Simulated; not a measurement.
C₆H₄CuF₃O₃⁺, that is Cu(tfac)(CO) with one electron fewer. Total charge 1; doublet. Geometry PBE-D4/def2-SVP.

| atom | x (Å) | y (Å) | z (Å) |
| --- | --- | --- | --- |
| Cu1 | -1.311 | 1.824 | -0.568 |
| O2 | -0.034 | 0.884 | -1.536 |
| C3 | 0.683 | -0.128 | -1.201 |
| C4 | 1.630 | -0.636 | -2.254 |
| C5 | 0.611 | -0.744 | 0.072 |
| C6 | -0.265 | -0.276 | 1.059 |
| C7 | -0.263 | -1.044 | 2.437 |
| F8 | 0.978 | -1.007 | 2.940 |
| F9 | -0.612 | -2.317 | 2.210 |
| F10 | -1.113 | -0.486 | 3.289 |
| O11 | -1.081 | 0.696 | 1.003 |
| H12 | 2.331 | 0.179 | -2.534 |
| H13 | 1.055 | -0.894 | -3.167 |
| H14 | 2.197 | -1.514 | -1.902 |
| H15 | 1.256 | -1.604 | 0.289 |
| C16 | -2.636 | 3.150 | -0.201 |
| O17 | -3.428 | 3.918 | 0.064 |

Single mean-field runs in def2-TZVP are fitted with def2-universal-jkfit.

**Question.** Estimate the α-spin orbital energies around the gap (eV) with PBE-D4/def2-TZVP, PBE0-D4/def2-TZVP.

**Answer.** 
```json
{"orbital": "HOMO−5", "PBE-D4/def2-TZVP": "-13.12", "PBE0-D4/def2-TZVP": "-15.49"}
{"orbital": "HOMO−4", "PBE-D4/def2-TZVP": "-12.93", "PBE0-D4/def2-TZVP": "-15.28"}
{"orbital": "HOMO−3", "PBE-D4/def2-TZVP": "-12.86", "PBE0-D4/def2-TZVP": "-14.92"}
{"orbital": "HOMO−2", "PBE-D4/def2-TZVP": "-12.46", "PBE0-D4/def2-TZVP": "-14.42"}
{"orbital": "HOMO−1", "PBE-D4/def2-TZVP": "-11.30", "PBE0-D4/def2-TZVP": "-13.00"}
{"orbital": "HOMO", "PBE-D4/def2-TZVP": "-11.10", "PBE0-D4/def2-TZVP": "-12.07"}
{"orbital": "LUMO", "PBE-D4/def2-TZVP": "-7.76", "PBE0-D4/def2-TZVP": "-7.03"}
{"orbital": "LUMO+1", "PBE-D4/def2-TZVP": "-7.64", "PBE0-D4/def2-TZVP": "-6.85"}
{"orbital": "LUMO+2", "PBE-D4/def2-TZVP": "-7.59", "PBE0-D4/def2-TZVP": "-6.63"}
{"orbital": "LUMO+3", "PBE-D4/def2-TZVP": "-5.19", "PBE0-D4/def2-TZVP": "-4.41"}
{"orbital": "LUMO+4", "PBE-D4/def2-TZVP": "-4.50", "PBE0-D4/def2-TZVP": "-3.15"}
{"orbital": "LUMO+5", "PBE-D4/def2-TZVP": "-3.14", "PBE0-D4/def2-TZVP": "-2.35"}
{"orbital": "β HOMO", "PBE-D4/def2-TZVP": "-11.03", "PBE0-D4/def2-TZVP": "-11.98"}
{"orbital": "β LUMO", "PBE-D4/def2-TZVP": "-10.60", "PBE0-D4/def2-TZVP": "-9.82"}
```

Wall time of the runs with 17 atoms in the input: PBE-D4/def2-TZVP single point, 4.2 s; PBE0-D4/def2-TZVP single point, 7 s. They ran on one NVIDIA H100 GPU, with 2 threads of AMD EPYC 7R13. Launch command: `dft run in.yaml --threads 2 --pin off --events-out ev --progress --plain --max-ram 32768MiB --backend cuda --devices 0, --max-vram 18GiB`. Each time covers all that its run computed. The hosts and some GPUs were shared with other jobs. The program was a development build.
